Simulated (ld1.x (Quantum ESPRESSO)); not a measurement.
neptunium: variants of one TM potential

Base potential:

ld1.x (Quantum ESPRESSO) 7.5 input, shortened:

```
&input
   title='Np', zed=93., rel=1, dft='PBE', iswitch=3,
   config='[Rn] 5f4 6d1 7s0 7p0'
 /
 &inputp
   pseudotype=2, tm=.true., lloc=3,
   nlcc=.true., rcore=0.60
 /
4
6S  1  0   2.00   0.00  2.25  2.25  0.0
6P  2  1   6.00   0.00  1.90  1.90  0.0
6D  3  2   1.00   0.00  3.45  3.45  0.0
5F  4  3   4.00   0.00  1.20  1.20  0.0
 &test
   configts(1)='5f4 6s2 6p6 6d1 7s0 7p0'
 /
```

All-electron outer shells of the reference configuration (PBE, scalar-relativistic, ld1.x):

```tsv
shell	level (eV)	outermost node (bohr)	outermost maximum (bohr)
5p	-230.65	0.40	0.69
5d	-117.94	0.42	0.78
6s	-63.28	0.76	1.32
6p	-37.26	0.87	1.58
5f	-17.51	0.43	1.02
7s	-15.17	1.69	3.13
6d	-14.31	1.04	2.24
7p	-10.23	2.11	4.08
```

Cutoffs, loose and tight: the cutoffs (Ry, on a coarse ladder) from which the occupation-weighted sum of valence levels, in a spherical-Bessel basis at the reference potential, stays within 10 and 1 mRy of its value at 400 Ry. They do not see the model core or the augmentation charge, which bear on the density cutoff. Test errors are all-electron minus pseudo excitation energies from the reference, over the configurations 5f4 6s2 6p6 6d1 7s2 7p0; 5f4 6s2 6p6 6d1 7s1 7p0; 5f4 6s2 6p6 6d0 7s0 7p0; 5f3 6s2 6p6 6d2 7s1 7p0; 5f5 6s2 6p6 6d1 7s0 7p0; 5f4 6s2 6p6 6d2 7s1 7p0; 5f3 6s2 6p6 6d0 7s0 7p0. A dash means not determined; rows that change the core or the reference have their own tests. The largest error is taken over the tests solved by every variant that gives reliable tests at all: 5f3 6s2 6p6 6d0 7s0 7p0; 5f4 6s2 6p6 6d0 7s0 7p0; 5f5 6s2 6p6 6d1 7s0 7p0.

A true bound ghost makes a file unfit for plane-wave use even where its test errors are small: the radial tests pick states by their node count and pass the ghost by. Where a test does run into it, the solver fails or the error is huge.

```csv
change,outcome,"cutoff, loose","cutoff, tight",bound ghosts,largest test error (meV)
base,generated,140 Ry,160 Ry,"s, p, d",-71
"all radii but the core radius scaled by about 0.75 (s 1.68, p 1.42, d 2.58, f 0.90 bohr)",generated,230 Ry,300 Ry,"s, p, d",+98
"all radii but the core radius scaled by about 0.81 (s 1.82, p 1.54, d 2.80, f 0.98 bohr)",generated,200 Ry,230 Ry,"s, p, d",-76
"all radii but the core radius scaled by about 1.03 (s 2.32, p 1.96, d 3.56, f 1.24 bohr)",generated,140 Ry,160 Ry,"s, p, d",-70
"all radii but the core radius scaled by about 1.09 (s 2.44, p 2.06, d 3.76, f 1.30 bohr)",generated,120 Ry,140 Ry,"s, p, d",-69
"all radii but the core radius scaled by about 1.25 (s 2.82, p 2.38, d 4.34, f 1.50 bohr)",generated,110 Ry,120 Ry,"s, p, d",+167
"all radii but the core radius scaled by about 1.39 (s 3.14, p 2.64, d 4.80, f 1.68 bohr)",generated,100 Ry,110 Ry,"s, p, d",+292
```

Task: What comes out with this change to the base: all radii but the core radius scaled by about 1.17 (s 2.64, p 2.22, d 4.04, f 1.40 bohr)?

Result: outcome: generated; cutoff, loose: 110 Ry; cutoff, tight: 140 Ry; bound ghosts: s, p, d; largest test error (meV): +99.

Task: What comes out with this change to the base: all radii but the core radius scaled by about 1.30 (s 2.92, p 2.48, d 4.50, f 1.56 bohr)?

Result: outcome: generated; cutoff, loose: 100 Ry; cutoff, tight: 120 Ry; bound ghosts: s, p, d; largest test error (meV): +201.

Task: What comes out with this change to the base: all radii but the core radius scaled by about 0.88 (s 1.98, p 1.68, d 3.04, f 1.06 bohr)?

Result: outcome: generated; cutoff, loose: 160 Ry; cutoff, tight: 180 Ry; bound ghosts: s, p, d; largest test error (meV): -76.

Reading the sweep of the scale of all radii but the core radius (base = 1) (base included, trends over the rows without a ghost): Bound ghosts are found at 0.75, 0.81, 0.88, 1, 1.03, 1.09, 1.17, 1.25, 1.3, 1.39. Every judged row has one, so this setting neither creates nor removes them.

Timing: 10 timed runs behind this needed 3.6 to 6 s of wall time each (median 4.3 s), on one thread (processor not recorded).
